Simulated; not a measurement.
Basis sets compared for Zr(C5H4NH2)Cl3 (C₅H₆Cl₃NZr). Total charge 0; singlet. Geometry PBE-D4/def2-SVP. The program on 2 threads of AMD EPYC 7R13 on a shared host and a share (18 GiB) of an NVIDIA H100 80GB HBM3; times are rough, and most runs start from earlier orbitals.

```xyz
16

Zr   -1.032   -0.110   -1.061
C     0.399    0.488    0.945
N    -0.001    1.495    1.798
C     0.041   -0.899    1.040
C     0.669   -1.599   -0.041
C     1.377   -0.653   -0.827
C     1.192    0.641   -0.240
H     0.031    2.446    1.430
H    -0.823    1.310    2.373
H    -0.589   -1.344    1.818
H     0.588   -2.674   -0.240
H     1.940   -0.866   -1.743
H     1.602    1.586   -0.616
Cl   -1.208   -1.556   -2.933
Cl   -1.151    2.116   -1.903
Cl   -3.035   -0.381    0.203
```

In the def2 sets Zr takes a core potential; there is no spin–orbit coupling.

Binding counts from free atoms (Zr triplet, C triplet, N quartet, H doublet, Cl doublet) in the same basis, without a counterpoise term.

| level | functions | energy (Eh) | HOMO (eV) | LUMO (eV) | binding per atom (eV) | wall time |
| --- | --- | --- | --- | --- | --- | --- |
| PBE-D4/def2-SVP | 199 | -1675.3822 | -5.65 | -2.58 | – | 7 s |
| PBE0-D4/def2-SVP | 199 | -1675.4939 | -6.80 | -1.87 | 4.80 | 11 s |

Question: Estimate the rows for PBE-D4/def2-TZVP (with forces), PBE0-D4/def2-TZVP.

Answer: 
| level | functions | energy (Eh) | HOMO (eV) | LUMO (eV) | binding per atom (eV) | wall time |
| --- | --- | --- | --- | --- | --- | --- |
| PBE-D4/def2-TZVP (with forces) | 373 | -1676.1294 | -5.75 | -2.72 | – | 3.6 s |
| PBE0-D4/def2-TZVP | 373 | -1676.2340 | -6.82 | -1.95 | 4.73 | 2.4 s |
